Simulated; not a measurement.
Results of a calculation; reference values are marked as such.
Ds0.25+, configuration [Ne] 3s2 3p5.75 3d10 4s2 4p6 4d10 4f14 5s2 5p6 5d10 5f14 6s2 6p6 6d9 7s1 (fractional occupations, a model configuration).

Code: a radial shooting solver on a logarithmic mesh with Libxc functionals. Model: Dirac Kohn-Sham, PBE, spin-unpolarised, spherical densities, point nucleus; open shells are shared between the two j in proportion to 2j + 1.

Energy parts (hartree):
| part | energy |
|---|---|
| total | -45123.4696 |
| kinetic | 64481.1904 |
| electron-nucleus | -125067.3425 |
| Hartree | 16141.0225 |
| exchange-correlation | -678.3400 |

Orbitals (lengths in bohr, moments of r in powers of bohr; <r^-3> diverges for s and p1/2):
orbital     occ.  eigenvalue (hartree)  <r^-3>      <r>
1s1/2          2             -6745.026       -  0.01008
2s1/2          2             -1359.466       -  0.04144
2p1/2          2             -1315.876       -  0.03247
2p3/2          4             -954.3709   69090  0.04556
3s1/2          2             -362.4913       -   0.1097
3p1/2    1.91667             -343.2335       -   0.1019
3p3/2    3.83333             -256.0417   18640   0.1252
3d3/2          4             -228.8841    3373   0.1068
3d5/2          6             -213.7214    2281   0.1132
4s1/2          2             -102.4357       -   0.2356
4p1/2          2             -93.43391       -   0.2318
4p3/2          4             -68.72732    5427   0.2746
4d3/2          4             -55.57317   958.5   0.2661
4d5/2          6             -51.52327   625.1   0.2775
4f5/2          6             -34.24598   169.6   0.2568
4f7/2          8             -33.05786   154.1   0.2621
5s1/2          2             -25.97881       -   0.4680
5p1/2          2             -22.07440       -   0.4776
5p3/2          4             -15.10705    1522   0.5626
5d3/2          4              -9.65657   241.0   0.5975
5d5/2          6              -8.66327   153.7   0.6234
6s1/2          2              -4.48163       -   0.9706
6p1/2          2              -3.13864       -    1.046
5f5/2          6              -2.29544   29.74   0.7388
5f7/2          8              -2.09474   26.47   0.7572
6p3/2          4              -1.77276   275.0    1.292
7s1/2          1              -0.37423       -    2.582
6d3/2        3.6              -0.35821   23.98    1.799
6d5/2        5.4              -0.26547   13.62    1.971

The highest occupied level is 6d5/2 at -7.224 eV. The density falls to 0.001 e/bohr^3 at r = 4.35 bohr.

Run on one thread of a shared host, so times are rough (Arm Neoverse V2): 0.21 s of CPU time, 0.21 s wall, 15 iterations on 2728 mesh points.
